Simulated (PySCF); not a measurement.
A mixed set of molecules. Method used: TDDFT wB97X-D/def2-SVPD, vertical, gas phase, core orbitals frozen in the response (PySCF). Geometries: PBE0-D3(BJ)/def2-SVP; one conformer of each isolated species. Triplets are in the Tamm–Dancoff approximation. Relativistic effects are left out although some hold elements past zinc.

Question: Rank by computed lowest singlet excitation energy, lowest first.
A. `F[C@H]1C=CC1`
B. `CO[Si](Cl)(OC)OC`
C. `O[SiH2]O/C=C/F`
D. `F[C@@H]1C[C@@H]2C[C@H]1C[C@@H]2C(F)(F)F`
E. `C[C](C)(C)[GaH][Br]`
F. `F[C@@H]1C(=C)C1`

Answer: E (4.64 eV), F (6.20 eV), C (6.46 eV), A (7.05 eV), B (8.22 eV), D (9.00 eV).

```tsv
SMILES	S1 (eV)	f (S1)	α (au)	LUMO (eV)	first f ≥ 0.01 (nm)	T1 (eV)	S1 mainly
C[C](C)(C)[GaH][Br]	4.64	0.000	100.5	0.12	203	4.38	H→L (98%)
C=C1C[C@@H]1F	6.20	0.001	49.2	1.21	185	4.26	H-1→L (95%)
O[SiH2]O/C=C/F	6.46	0.077	59.8	1.62	192	–	H→L (61%)
F[C@H]1C=CC1	7.05	0.170	45.8	1.61	176	4.37	H→L (91%)
CO[Si](Cl)(OC)OC	8.22	0.014	83.5	1.87	151	–	H→L (75%)
F[C@@H]1C[C@@H]2C[C@H]1C[C@@H]2C(F)(F)F	9.00	0.000	87.8	2.11	130	8.82	H→L (86%)
```

H and L stand for HOMO and LUMO; a dash means that no computed state gives the value.

Mean S1 by what the SMILES shows (count): single bonds only 7.29 eV (3); a double or triple bond but no aromatic ring 6.57 eV (3).

Time and hardware: 6 timed runs behind this (TDDFT wB97X-D/def2-SVPD; inputs of 10 to 22 atoms) needed 20 s to 7 min of wall time each (median 64 s), on 1 to 2 threads of AMD EPYC 7B13 or Intel Xeon Platinum 8259CL (where recorded). Some hosts were shared with other jobs, which can slow a run.
